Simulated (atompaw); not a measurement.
uranium (U): PAW (atompaw) pseudisation with PBEsol, scalar-relativistic reference atom.

uranium, PAW, made with atompaw 4.2.0.5 (PBEsol, scalar-relativistic). Core [Xe] 4f14 5d10, reference 5f3 6s2 6p6 6d1 7s1.75 7p0 (charge +0.25). Waves: 6s (bound); 7s (bound); 6p (bound); 7p (bound, empty); 6d (bound); 6d channel at 0.05 Ry; 5f (bound); 5f channel at 1.65 Ry. Local part: ultrasoft scheme with l = 4 at 1 Ry, radius 2.25 bohr. Core correction: smooth core density matched at 2.50 bohr. Augmentation charge: sinc compensation charge, radius 2.45 bohr; PAW radius 3.00 bohr; waves and projectors: bloechl.

All-electron outer shells of the reference configuration (PBEsol, scalar-relativistic, ld1.x):

| shell | level (eV) | outermost node (bohr) | outermost maximum (bohr) |
| --- | --- | --- | --- |
| 5p | -208.55 | 0.41 | 0.71 |
| 5d | -100.35 | 0.43 | 0.80 |
| 6s | -49.34 | 0.78 | 1.35 |
| 6p | -24.68 | 0.89 | 1.61 |
| 7s | -5.48 | 1.75 | 3.46 |
| 5f | -4.78 | 0.44 | 1.07 |
| 6d | -3.66 | 1.07 | 2.41 |
| 7p | -2.10 | 2.21 | 4.79 |

Does the generator finish with these settings?

Yes, a potential is produced.

Estimate the cutoffs (Ry, on a coarse ladder) from which the occupation-weighted sum of valence levels, in a spherical-Bessel basis at the reference potential, stays within 10 and 1 mRy of its value at 400 Ry.

35 Ry and 45 Ry.

Does the potential have ghost states?

No extra level below or beside the all-electron valence levels (s, p, d, f tested). The logarithmic derivative shows an extra or strongly shifted pseudo pole above the reference energy (s near 1.42 Ry).

Is the overlap operator S = 1 + Σ q|β⟩⟨β| positive definite (Bessel basis up to 400 Ry)?

Barely: its lowest eigenvalue is 0.001 (d channel).

Which valence shell sets the plane-wave cutoff?

5f: its level needs 35 Ry to come within 1 mRy, against 25 Ry for 6s.

The atompaw run behind this took 13 s of wall time on one thread (processor not recorded).
